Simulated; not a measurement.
Born–Oppenheimer molecular dynamics of Ge2H8O (11 atoms, charge 0, multiplicity 1). It starts at the highest image of a converged band. Of that band: Neighbouring images differ by up to 1.5 eV, so the band resolves the path poorly. A vibrational analysis at the climbing image gives one clearly imaginary mode, 1146i cm⁻¹: a first-order saddle point.

Theory: RKS PBE-D4/def2-SVP.

| Item | Value |
| --- | --- |
| ensemble | NVE (velocity Verlet) |
| time step | 0.5 fs |
| steps asked | 200 |
| starting velocities drawn for | 100 K |
| seed | 3051 |

First frame:

```xyz
11
Properties=species:S:1:pos:R:3
Ge 0.171 -0.041 0.063
O -0.016 0.423 2.064
H -0.940 0.373 2.394
Ge 2.400 -0.158 -0.916
H 2.582 -1.448 -1.766
H 2.649 1.091 -1.798
H 3.435 -0.179 0.238
H -0.969 0.519 -0.834
H -0.273 -1.506 0.445
H 0.586 1.814 0.541
H 0.245 1.426 1.509
```

Task: How far do the bonds stretch over the last three quarters of this one trajectory? (Pairs bonded in most of those frames.)

Result: 
```csv
bond,mean (Å),spread (Å),shortest,longest
Ge1–O2,1.810,0.114,1.67,2.00
Ge1–Ge4,2.448,0.021,2.42,2.48
Ge1–H8,1.565,0.008,1.55,1.58
Ge1–H9,1.564,0.019,1.53,1.60
O2–H3,0.977,0.009,0.96,0.99
Ge4–H5,1.554,0.005,1.54,1.56
Ge4–H6,1.554,0.006,1.54,1.57
Ge4–H7,1.551,0.006,1.54,1.56
H10–H11,0.769,0.022,0.74,0.80
```

Mean temperature of the second half: 1006 K. The conserved energy stayed within 0.064 meV per atom of its start (net change -0.062 meV per atom), so the integration is sound. The kinetic energy rose, since the run started high on the potential surface and went downhill. It ends in pieces (Ge2H6O + H2), so much of that is their flight and rotation, not heat. A run of 0.1 ps of so small a system gives no equilibrium averages. The orbitals stay closed-shell, which can raise the energy where a bond breaks towards radicals; this wasn't checked here.

Run time: 3.8 min on 4 threads of Arm Neoverse V1 (shared host), peak memory 0.18 GiB.
